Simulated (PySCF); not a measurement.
Below is a simulated gas-phase C 1s photoelectron spectrum of `C(/C=C\F)Br`.

Every computed line was given a Gaussian of 0.4 eV full width at half maximum and an area set by the number of equivalent atoms; the highest printed point is 100. Method: delta-SCF UKS SCAN, pcX-2 on the ionised atom, pcseg-1 elsewhere, spin-free X2C (PySCF).

binding energy (eV), intensity and a bar:
```
    290.6          1 
    290.7          4 #
    290.8         14 ####
    290.9         39 ############
    291.0         73 ######################
    291.1         98 #############################
    291.2         93 ############################
    291.3         62 ###################
    291.4         29 #########
    291.5         10 ###
    291.6          2 #
    291.7          1 
    291.8          5 #
    291.9         17 #####
    292.0         43 #############
    292.1         77 #######################
    292.2         99 ##############################
    292.3         90 ###########################
    292.4         58 #################
    292.5         26 ########
    292.6         10 ###
    292.7          8 ##
    292.8         21 ######
    292.9         50 ###############
    293.0         84 #########################
    293.1        100 ##############################
    293.2         84 #########################
    293.3         50 ###############
    293.4         21 ######
    293.5          6 ##
    293.6          1 
    293.7          0
```

Task: Count the maxima, the lines and the sites behind this envelope.

Result: The curve has 3 maxima (at 291.1, 292.2 and 293.1 eV). Under it lie 3 lines from 3 inequivalent carbon sites.

Task: Decompose the envelope and assign each component. Numbering: `[F:1]/[CH:2]=[CH:3]\[CH2:4][Br:5]`.

Result: 
| position (eV) | relative area | line | atoms | environment |
| --- | --- | --- | --- | --- |
| 291.13 | 1 | C 1s | C3 | alkene CH carbon |
| 292.22 | 1 | C 1s | C4 | sp3 C–Br carbon |
| 293.10 | 1 | C 1s | C2 | vinylic C–F carbon |

The listed C 1s values span 1.97 eV, from C3 (bonded to C (double bond), C and H) to C2 (bonded to F, C (double bond) and H).

The curve has no shake-up lines and no vibrational structure. Geometry: PBE0-D3(BJ)/def2-SVP, one conformer, isolated molecule.

The values belong to the conformer `[F:1]/[CH:2]=[CH:3]\[CH2:4][Br:5]`: C2–C3–C4–Br5 111°.

The PySCF run behind this (9 atoms in its input) took 40 s on one thread (processor not recorded).
